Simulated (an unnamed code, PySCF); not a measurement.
C3H2F2O, SMILES C1=COC1(F)F. Atoms are numbered in the order given.

```xyz
8

F     -1.1400    -0.0100     1.0767
C     -0.3554    -0.0564     0.0000
F     -1.1400    -0.0100    -1.0767
C      0.8068    -1.0315     0.0000
C      1.5799     0.0606     0.0000
O      0.5871     1.0406     0.0000
H      0.9161    -2.1110     0.0000
H      2.6335     0.3415     0.0000
```

Geometry optimised at B3LYP-D3(BJ)/def2-SVP.

Two levels are set side by side: PBE-D3(BJ)/def2-SVP (unnamed code) and B3LYP-D3(BJ)/def2-SVP (unnamed code). Each level has its own optimised geometry; the coordinates shown are those of the second. Frequencies come from the Hessian of PySCF at each geometry. Differences are taken from unrounded values.

```json
[
 {"quantity": "mean bond length (Å)", "B3LYP-D3(BJ)": "1.317", "PBE-D3(BJ)": "1.325", "PBE-D3(BJ) minus B3LYP-D3(BJ)": "0.008"},
 {"quantity": "bond F1–C2 (Å)", "B3LYP-D3(BJ)": "1.333", "PBE-D3(BJ)": "1.341", "PBE-D3(BJ) minus B3LYP-D3(BJ)": "0.008"},
 {"quantity": "bond C2–F3 (Å)", "B3LYP-D3(BJ)": "1.333", "PBE-D3(BJ)": "1.341", "PBE-D3(BJ) minus B3LYP-D3(BJ)": "0.008"},
 {"quantity": "bond C2–C4 (Å)", "B3LYP-D3(BJ)": "1.517", "PBE-D3(BJ)": "1.518", "PBE-D3(BJ) minus B3LYP-D3(BJ)": "0.001"},
 {"quantity": "bond C2–O6 (Å)", "B3LYP-D3(BJ)": "1.446", "PBE-D3(BJ)": "1.467", "PBE-D3(BJ) minus B3LYP-D3(BJ)": "0.021"},
 {"quantity": "bond C4–C5 (Å)", "B3LYP-D3(BJ)": "1.338", "PBE-D3(BJ)": "1.349", "PBE-D3(BJ) minus B3LYP-D3(BJ)": "0.010"},
 {"quantity": "bond C5–O6 (Å)", "B3LYP-D3(BJ)": "1.395", "PBE-D3(BJ)": "1.397", "PBE-D3(BJ) minus B3LYP-D3(BJ)": "0.002"},
 {"quantity": "bond C4–H7 (Å)", "B3LYP-D3(BJ)": "1.085", "PBE-D3(BJ)": "1.092", "PBE-D3(BJ) minus B3LYP-D3(BJ)": "0.008"},
 {"quantity": "bond C5–H8 (Å)", "B3LYP-D3(BJ)": "1.090", "PBE-D3(BJ)": "1.099", "PBE-D3(BJ) minus B3LYP-D3(BJ)": "0.009"},
 {"quantity": "highest harmonic wavenumber (cm⁻¹)", "B3LYP-D3(BJ)": "3306", "PBE-D3(BJ)": "3243", "PBE-D3(BJ) minus B3LYP-D3(BJ)": "-63"},
 {"quantity": "mean harmonic wavenumber (cm⁻¹)", "B3LYP-D3(BJ)": "1153", "PBE-D3(BJ)": "1117", "PBE-D3(BJ) minus B3LYP-D3(BJ)": "-36"},
 {"quantity": "zero-point energy (kcal/mol)", "B3LYP-D3(BJ)": "29.67", "PBE-D3(BJ)": "28.73", "PBE-D3(BJ) minus B3LYP-D3(BJ)": "-0.94"}
]
```

Exact exchange shortens and stiffens bonds; PBE has none. Differences between two approximate levels are no errors against the true value.
